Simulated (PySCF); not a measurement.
# Substituent effects on chemical shifts

Parent skeleton `[CH2:1]1[CH2:2][CH2:3][GaH:4][CH2:5]1`; one hydrogen on atom 4 is replaced by X. Hydrogens on one atom are averaged.

- GIAO PBE0/pcSseg-1 shieldings
- structure optimised with PBE0-D3(BJ)/def2-SVP
- run in PySCF 2.14.0 with density-fitted response routines
- single conformer, averaged over atoms made equivalent by symmetry, fast rotation or ring inversion, gas phase, non-relativistic Hamiltonian

Shifts are taken against calculated references (same method and geometry level): ¹³C, ¹H against TMS; ⁷¹Ga vs GaH4-.

Parent (X = H): C1/C2 30.6, C3/C5 17.6, Ga4 725.7, H(C1)/H(C2) 1.70, H(C3)/H(C5) 0.53 ppm. Effects are Δδ = δ(X) − δ(H), positive for deshielding.

Q: Order these by the shift of H(C3)/H(C5), most shielded first.
A. X = OGeH3
B. X = Cl
C. X = 2-thienyl

A: A (-0.28 ppm), B (-0.07 ppm), C (+0.08 ppm).

Q: Order these by the shift of C3/C5, most shielded first.
A. X = F
B. X = SSiH3
C. X = Cl

A: A (-10.4 ppm), C (-5.4 ppm), B (-3.7 ppm).

Q: Order these by the shift of Ga4, most shielded first.
A. X = SSiH3
B. X = 2-thienyl
C. X = NHSiH3
D. X = OGeH3
E. X = Cl
F. X = N-pyrrolyl

A: D (-187.2 ppm), F (-162.0 ppm), C (-141.2 ppm), E (-98.8 ppm), B (-76.1 ppm), A (-48.3 ppm).

Cost: 10 timed runs behind this (PBE0/pcSseg-1 NMR shielding; inputs of 14 to 22 atoms) took 14 s to 2.1 min of wall time each (median 46 s), on one thread of various Arm Neoverse processors (where recorded). Some hosts were shared, so the times are rough.
